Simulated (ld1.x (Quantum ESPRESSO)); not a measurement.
**Scattering properties, PAW potential for Au (Z = 79)**

* Element: gold
* Generator: ld1.x (Quantum ESPRESSO) 7.5
* Type: PAW
* Functional: PBE
* Relativity: scalar-relativistic
* Frozen core: [Kr] 4d10 4f14 5s2
* Valence charge: 17
* Reference configuration: 5p6 5d10 6s1 6p0
* Partial waves: 6s (bound): rcut 1.95, rcutus 2.15 bohr; 6s channel at 1.45 Ry: rcut 1.95, rcutus 2.15 bohr; 5p (bound): rcut 1.40, rcutus 1.65 bohr; 6p (bound, empty): rcut 1.40, rcutus 1.65 bohr; 5d (bound): rcut 1.25, rcutus 1.60 bohr; 5d channel at 2.6 Ry: rcut 1.25, rcutus 1.60 bohr
* Local potential: all-electron potential smoothed inside 2.10 bohr (lloc = -1)
* Core correction: a·sin(br)/r model core, default radius (ld1.x builds one for every PAW set, though the input has nlcc=.false.)
* Augmentation charge: PSQ, inside the norm-conserving radii

The phase is arctan(r·u′/u) with u = r·R(r), unwrapped; energies in Ry, scanned from -6 to 5 Ry. A pole is an energy at which the radial function vanishes at the test radius. The pseudo phase is shifted by a multiple of π to meet the all-electron one at the reference energy, and phase errors are pseudo minus all-electron; the curves can meet again beyond the range given. Levels narrower than the energy grid can be missing from the lists of poles.

Q: For each channel, where are the poles, and over which energies does the pseudopotential scatter like the atom?

A:

```tsv
channel	radius (bohr)	reference energy (Ry)	poles, all-electron	poles, pseudo	unbroken range about the reference energy with phases within 0.05 rad	phase error 1 Ry above the reference energy (rad)
s	2.34	-0.42	2.75	2.75	the whole range	-0.000
p	2.34	-0.06	-4.31, 4.90	-4.31, 4.82	the whole range	-0.001
d	2.34	-0.51	0.09	0.09	the whole range	+0.000
```

Phases in the p channel:

```json
{"E (Ry)": "-6.00", "all-electron": "1.371", "pseudo": "1.371"}
{"E (Ry)": "-5.74", "all-electron": "1.363", "pseudo": "1.362"}
{"E (Ry)": "-5.48", "all-electron": "1.351", "pseudo": "1.351"}
{"E (Ry)": "-5.22", "all-electron": "1.335", "pseudo": "1.334"}
{"E (Ry)": "-4.96", "all-electron": "1.305", "pseudo": "1.305"}
{"E (Ry)": "-4.70", "all-electron": "1.220", "pseudo": "1.220"}
{"E (Ry)": "-4.44", "all-electron": "-0.928", "pseudo": "-0.929"}
{"E (Ry)": "-4.18", "all-electron": "-1.665", "pseudo": "-1.665"}
{"E (Ry)": "-3.92", "all-electron": "-1.728", "pseudo": "-1.728"}
{"E (Ry)": "-3.66", "all-electron": "-1.756", "pseudo": "-1.756"}
{"E (Ry)": "-3.40", "all-electron": "-1.775", "pseudo": "-1.776"}
{"E (Ry)": "-3.14", "all-electron": "-1.791", "pseudo": "-1.792"}
{"E (Ry)": "-2.88", "all-electron": "-1.807", "pseudo": "-1.807"}
{"E (Ry)": "-2.62", "all-electron": "-1.822", "pseudo": "-1.822"}
{"E (Ry)": "-2.36", "all-electron": "-1.838", "pseudo": "-1.838"}
{"E (Ry)": "-2.10", "all-electron": "-1.856", "pseudo": "-1.856"}
{"E (Ry)": "-1.84", "all-electron": "-1.877", "pseudo": "-1.877"}
{"E (Ry)": "-1.58", "all-electron": "-1.900", "pseudo": "-1.900"}
{"E (Ry)": "-1.32", "all-electron": "-1.928", "pseudo": "-1.928"}
{"E (Ry)": "-1.06", "all-electron": "-1.962", "pseudo": "-1.962"}
{"E (Ry)": "-0.80", "all-electron": "-2.005", "pseudo": "-2.005"}
{"E (Ry)": "-0.54", "all-electron": "-2.059", "pseudo": "-2.059"}
{"E (Ry)": "-0.28", "all-electron": "-2.132", "pseudo": "-2.132"}
{"E (Ry)": "-0.02", "all-electron": "-2.234", "pseudo": "-2.234"}
{"E (Ry)": "0.24", "all-electron": "-2.381", "pseudo": "-2.381"}
{"E (Ry)": "0.50", "all-electron": "-2.603", "pseudo": "-2.603"}
{"E (Ry)": "0.76", "all-electron": "-2.930", "pseudo": "-2.931"}
{"E (Ry)": "1.02", "all-electron": "-3.342", "pseudo": "-3.344"}
{"E (Ry)": "1.28", "all-electron": "-3.728", "pseudo": "-3.730"}
{"E (Ry)": "1.54", "all-electron": "-4.008", "pseudo": "-4.010"}
{"E (Ry)": "1.80", "all-electron": "-4.194", "pseudo": "-4.197"}
{"E (Ry)": "2.06", "all-electron": "-4.320", "pseudo": "-4.322"}
{"E (Ry)": "2.32", "all-electron": "-4.408", "pseudo": "-4.410"}
{"E (Ry)": "2.58", "all-electron": "-4.473", "pseudo": "-4.475"}
{"E (Ry)": "2.84", "all-electron": "-4.523", "pseudo": "-4.525"}
{"E (Ry)": "3.10", "all-electron": "-4.562", "pseudo": "-4.564"}
{"E (Ry)": "3.36", "all-electron": "-4.594", "pseudo": "-4.597"}
{"E (Ry)": "3.62", "all-electron": "-4.621", "pseudo": "-4.624"}
{"E (Ry)": "3.88", "all-electron": "-4.644", "pseudo": "-4.647"}
{"E (Ry)": "4.14", "all-electron": "-4.664", "pseudo": "-4.668"}
{"E (Ry)": "4.40", "all-electron": "-4.682", "pseudo": "-4.686"}
{"E (Ry)": "4.66", "all-electron": "-4.698", "pseudo": "-4.703"}
{"E (Ry)": "4.92", "all-electron": "-4.713", "pseudo": "-4.718"}
```

Time and hardware: the calculation behind this took 4.5 s (wall time) on one thread (processor not recorded).
